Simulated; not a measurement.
Reactions of ClF2OV (`[O]=[V]([F])([F])[Cl]`).

Computed with an electronic-structure code on PBE0-D4/def2-TZVP structures; ΔE is electronic, products minus reactants. CCSD(T)/CBS adds triple-zeta CCSD(T) − MP2 to the extrapolated MP2 energy (def2 sets, frozen cores). This one scheme is used for every species. Functionals use def2-TZVPP. B3LYP here is the variant with VWN-RPA as its local correlation; programs differ in this. For V outer-core shells are correlated without core-valence functions, which leaves a few kJ/mol of doubt a bond. Scalar relativity is left out up to krypton. Each species was taken in one conformer, which may not be the lowest.

```
                                                       reaction  B3LYP-D4 (kcal/mol)  PBE0-D4 (kcal/mol)  CCSD(T)/CBS(def2) (kcal/mol)
  `[O]=[V]([F])([F])[Cl]` + H₂O → `[O]=[V]([OH])([F])[F]` + HCl                  1.6                 2.3                           2.1
`[O]=[V]([F])([F])[Cl]` + CH₄ → `[CH3][V](=[O])([F])[Cl]` + H–F                 35.0                33.1                          28.7
   `[O]=[V]([F])([F])[Cl]` + H–F → `[O]=[V]([F])([F])[F]` + HCl                 -2.2                -1.3                           0.0
`[O]=[V]([F])([F])[Cl]` + NH₃ → `[NH2][V](=[O])([F])[Cl]` + H–F                 10.3                 9.5                           6.2
```

Largest T1 diagnostic: 0.032, for `[NH2][V](=[O])([F])[Cl]`, so its coupled-cluster energy is less sure.

Wall-clock times of runs on species here (2 to 8 atoms): PBE0-D4/def2-TZVPP single point (10 runs), 0.15 to 11 s each; B3LYP-D4/def2-TZVPP single point (10 runs), 0.25 to 14 s each; CCSD(T)/def2-TZVPP single point (10 runs), 0.25 s to 8.8 min each; PBE0-D4/def2-TZVP vibrational analysis (10 runs), 0.8 s to 4.2 min each. They ran on 2 to 4 threads of various AMD EPYC and Arm Neoverse processors (where recorded). Some hosts were shared, and the program was a development build.
